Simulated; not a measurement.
Task: The protactinium ion Pa13+ is in [Xe] 4f14 5d10. Calculated with a radial shooting solver on a logarithmic mesh with Libxc functionals: scalar-relativistic Kohn-Sham, r2SCAN, spin-polarised, spherical densities, finite nucleus; meta-GGA in the generalised Kohn-Sham scheme; Fermi nuclear charge, rms radius of each element as measured or else 0.836 A^(1/3) + 0.57 fm. Open shells are filled with parallel spins first. One electron is removed from 5s, 5d, 4f, 5p in turn, with full relaxation. Which removal costs least, and what does each cost?

Result: 5d 296.79 eV; 5p 407.28 eV; 5s 507.81 eV; 4f 574.69 eV. The 5d electron leaves first.

Timing: 5 timed runs behind this took 0.23 to 0.28 s of wall time each (median 0.24 s), on one thread (processor not recorded).
